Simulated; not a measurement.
Fr6+, 81 electrons, occupied as [Hg] 6p1.

All-electron calculation, scalar-relativistic Kohn-Sham, BLYP, spin-polarised, spherical densities, finite nucleus; open shells are filled with parallel spins first (spin-orbit coupling, left out, can overturn this in heavy ions); Fermi nuclear charge, rms radius 5.6951 fm. Program: a radial shooting solver on a logarithmic mesh with Libxc functionals.

Energy parts (eV):
total: -659648.30
kinetic: 758832.75
electron-nucleus: -1650833.79
Hartree: 243963.89
exchange-correlation: -11611.15

Orbitals (lengths in bohr, moments of r in powers of bohr; <r^-3> diverges for s and p1/2; r(90%) holds 90 % of the orbital's charge):
| orbital | occ. | eigenvalue (eV) | r(90%) | <r^-3> | <r^4> | <r^2> |
|---|---|---|---|---|---|---|
| 1s up | 1 | -101387.1 | 0.0273 | - | 2.624e-07 | 0.0003056 |
| 1s down | 1 | -101387.1 | 0.0273 | - | 2.624e-07 | 0.0003056 |
| 2s up | 1 | -18606.14 | 0.0970 | - | 0.00003690 | 0.004600 |
| 2s down | 1 | -18606.12 | 0.0970 | - | 0.00003690 | 0.004600 |
| 2p up | 3 | -15747.09 | 0.0934 | 37600 | 0.00003193 | 0.004005 |
| 2p down | 3 | -15747.06 | 0.0934 | 37600 | 0.00003193 | 0.004005 |
| 3s up | 1 | -4641.195 | 0.236 | - | 0.001310 | 0.02949 |
| 3s down | 1 | -4641.171 | 0.236 | - | 0.001310 | 0.02949 |
| 3p up | 3 | -3834.994 | 0.245 | 8923 | 0.001506 | 0.03102 |
| 3p down | 3 | -3834.968 | 0.245 | 8923 | 0.001506 | 0.03102 |
| 3d up | 5 | -3072.833 | 0.230 | 1039 | 0.001157 | 0.02575 |
| 3d down | 5 | -3072.808 | 0.230 | 1039 | 0.001157 | 0.02575 |
| 4s up | 1 | -1174.266 | 0.501 | - | 0.02745 | 0.1384 |
| 4s down | 1 | -1174.226 | 0.501 | - | 0.02745 | 0.1384 |
| 4p up | 3 | -910.2317 | 0.542 | 2272 | 0.03736 | 0.1597 |
| 4p down | 3 | -910.1897 | 0.542 | 2272 | 0.03735 | 0.1597 |
| 4d up | 5 | -623.5745 | 0.580 | 237.9 | 0.04831 | 0.1764 |
| 4d down | 5 | -623.5281 | 0.580 | 237.9 | 0.04830 | 0.1763 |
| 4f up | 7 | -312.3860 | 0.621 | 51.15 | 0.06395 | 0.1861 |
| 4f down | 7 | -312.3358 | 0.621 | 51.16 | 0.06393 | 0.1860 |
| 5s up | 1 | -289.0926 | 1.06 | - | 0.5547 | 0.6267 |
| 5s down | 1 | -288.9822 | 1.06 | - | 0.5543 | 0.6266 |
| 5p up | 3 | -210.7998 | 1.21 | 489.1 | 0.9258 | 0.8013 |
| 5p down | 3 | -210.6819 | 1.21 | 489.3 | 0.9227 | 0.8004 |
| 5d up | 5 | -124.2007 | 1.49 | 39.35 | 2.128 | 1.180 |
| 5d down | 5 | -123.9765 | 1.49 | 39.52 | 2.100 | 1.174 |
| 6s up | 1 | -90.3513 | 2.29 | - | 12.08 | 2.950 |
| 6s down | 1 | -89.4358 | 2.29 | - | 12.03 | 2.940 |
| 6p up | 1 | -70.2031 | 2.68 | 94.48 | 22.54 | 4.026 |
| 6p down | 0 | -69.1860 | 2.69 | 94.62 | 22.86 | 4.045 |
| 5f up | 0 | -50.8495 | 2.53 | 3.256 | 16.86 | 3.161 |
| 5f down | 0 | -50.1263 | 2.53 | 3.331 | 16.86 | 3.143 |
| 7s up | 0 | -43.3112 | 4.22 | - | 142.8 | 10.33 |
| 7s down | 0 | -43.0227 | 4.24 | - | 145.6 | 10.45 |

The highest occupied level is 6p up at -70.203 eV. The electron density at the nucleus is 4.461e+06 e/bohr^3 (large components only).

Run time: the calculation behind this took 0.34 s on one thread (processor not recorded).
